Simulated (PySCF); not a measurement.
Members of one series of related molecules.

All values: CAM-B3LYP/def2-SVPD (PySCF) at PBE0-D3(BJ)/def2-SVP geometries, gas phase, one conformer each. Core orbitals are frozen in the response; Δα² is half the sum of the squared differences of the principal polarisabilities. The calculation is non-relativistic, for bromine too.

Question: Rank by polarisability anisotropy Δα, lowest first.
A. MnO3Br (`[O]=[Mn](=[O])(=[O])[Br]`)
B. MnO3Cl (`[O]=[Mn](=[O])(=[O])[Cl]`)
C. MnO3(OH) (`[O]=[Mn](=[O])(=[O])[OH]`)
D. MnO3F (`[O]=[Mn](=[O])(=[O])[F]`)

Answer: C (0.53 Å³), D (1.00 Å³), B (2.29 Å³), A (3.66 Å³).

Question: Rank by dipole moment, highest first.
A. `[O]=[Mn](=[O])(=[O])[Cl]` (MnO3Cl)
B. `[O]=[Mn](=[O])(=[O])[OH]` (MnO3(OH))
C. `[O]=[Mn](=[O])(=[O])[Br]` (MnO3Br)

Answer: B (2.68 D), C (0.56 D), A (0.09 D).

Question: Rank by HOMO–LUMO gap, highest first.
A. MnO3(OH) (`[O]=[Mn](=[O])(=[O])[OH]`)
B. MnO3Br (`[O]=[Mn](=[O])(=[O])[Br]`)
C. MnO3Cl (`[O]=[Mn](=[O])(=[O])[Cl]`)

Answer: A (7.13 eV), C (6.67 eV), B (6.11 eV).

All values together:

```csv
SMILES,change,formula,μ (D),HOMO (eV),LUMO (eV),α (Å³),Δα (Å³),electrons,α per electron (Å³)
[O]=[Mn](=[O])(=[O])[F],parent,FMnO3,0.50,-11.99,-4.75,6.07,1.00,58,0.105
[O]=[Mn](=[O])(=[O])[Br],ligand: F to Br,BrMnO3,0.56,-10.59,-4.47,9.49,3.66,84,0.113
[O]=[Mn](=[O])(=[O])[Cl],ligand: F to Cl,ClMnO3,0.09,-11.28,-4.62,8.31,2.29,66,0.126
[O]=[Mn](=[O])(=[O])[OH],ligand: F to OH,HMnO4,2.68,-11.14,-4.02,7.01,0.53,58,0.121
```

Question: Give the shifts from the parent, `[O]=[Mn](=[O])(=[O])[F]`.

Answer: 
| SMILES | change in μ (D) | change in HOMO (eV) | change in LUMO (eV) | change in mean α (Å³) |
| --- | --- | --- | --- | --- |
| [O]=[Mn](=[O])(=[O])[Br] | +0.06 | +1.40 | +0.28 | +3.42 |
| [O]=[Mn](=[O])(=[O])[Cl] | -0.41 | +0.71 | +0.13 | +2.24 |
| [O]=[Mn](=[O])(=[O])[OH] | +2.18 | +0.85 | +0.73 | +0.94 |

Run times: 4 timed runs behind this (TDDFT CAM-B3LYP/def2-SVPD; inputs of 5 to 6 atoms) needed 10 to 26 s of wall time each, on one thread (processor not recorded).
